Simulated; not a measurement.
Reactions of `[SeH][SiH]1C[SiH2]1`.

Computed with an electronic-structure code on PBE0-D4/def2-TZVP structures; ΔE is electronic, products minus reactants. CCSD(T)/CBS is the MP2 limit (def2-TZVPP, def2-QZVPP) plus CCSD(T) − MP2 in def2-TZVPP, frozen cores. This one scheme is used for every species. For Ge, Se outer-core shells are correlated without core-valence functions, which leaves a few kJ/mol of doubt a bond. Scalar relativity is left out up to krypton. Each species was taken in one conformer, which may not be the lowest.

| reaction | MP2/CBS(def2) (eV) | HF/CBS(def2) (eV) | CCSD/CBS(def2) (eV) |
| --- | --- | --- | --- |
| `[SeH][SiH]1C[SiH2]1` + `N[Si](O)(O)O` → `O[Si](O)(O)[SeH]` + `N[SiH]1C[SiH2]1` | 0.36 | 0.37 | 0.36 |
| `[SeH][SiH]1C[SiH2]1` + `B1CO1` → `[SeH]C1BO1` + `C1[SiH2][SiH2]1` | 1.12 | 1.12 | 1.10 |
| `[SeH][SiH]1C[SiH2]1` + `[CH3][AlH][OH]` → `[CH3][Al]([OH])[SeH]` + `C1[SiH2][SiH2]1` | -0.61 | -0.70 | -0.64 |
| `[SeH][SiH]1C[SiH2]1` + `[Cl][GeH3]` → `[Cl][GeH2][SeH]` + `C1[SiH2][SiH2]1` | 0.14 | 0.05 | 0.10 |
| `[SeH][SiH]1C[SiH2]1` + `CBBF` → `CB[SiH]1C[SiH2]1` + `FB[SeH]` | -0.81 | 0.03 | -0.58 |
| `[SeH][SiH]1C[SiH2]1` + `COCO` → `COC(O)[SeH]` + `C1[SiH2][SiH2]1` | 1.27 | 1.29 | 1.24 |
| `[SeH][SiH]1C[SiH2]1` + `[CH3][Zn][F]` → `[F][Zn][CH2][SeH]` + `C1[SiH2][SiH2]1` | 1.32 | 1.17 | 1.25 |
| `[SeH][SiH]1C[SiH2]1` + `[CH3][GeH2][SH]` → `[CH3][GeH2][SeH]` + `S[SiH]1C[SiH2]1` | -0.05 | -0.07 | -0.06 |

Q: Give the CCSD(T)/CBS values in the same order. (An estimate is asked.)

A: The calculation gave: 0.36, 1.08, -0.63, 0.11, -0.72, 1.22, 1.25, -0.06 eV.

Largest T1 diagnostic: 0.016, for `B1CO1`.

Wall times of runs on species here (5 to 14 atoms): PBE0-D4/def2-TZVPP single point (21 runs), 0.75 to 4.5 s each; PBE0-D4/def2-TZVP vibrational analysis (18 runs), 14 s to 2.9 min each. They ran on 2 to 4 threads of various AMD EPYC, Arm Neoverse and Intel Xeon processors (where recorded). Some hosts were shared, and the program was a development build.
